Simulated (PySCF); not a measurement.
Input for PySCF:
```python
from pyscf import gto, scf, dft

mol = gto.M(
    atom='''
Te   -0.06651998    0.12188136    0.33078461
F    -1.16789324   -1.07688202   -0.58739142
F     0.08902262    1.21325728   -1.17845659
F     1.46320830   -0.84057864   -0.14535195
''',
    basis='def2-svp',
    ecp={'Te': 'def2-svp'},
    charge=1,
    verbose=5,
)

mf = dft.RKS(mol)
mf.xc = 'camb3lyp'
mf.kernel()
```

Predict the number of basis functions from CAMB3LYP/def2-SVP in PySCF.

68

What HOMO-LUMO gap does CAMB3LYP/def2-SVP give?

10.57 eV

What total energy does CAMB3LYP/def2-SVP give?

-566.8755 Eh

Give the HOMO energy at the level CAMB3LYP/def2-SVP.

-19.53 eV
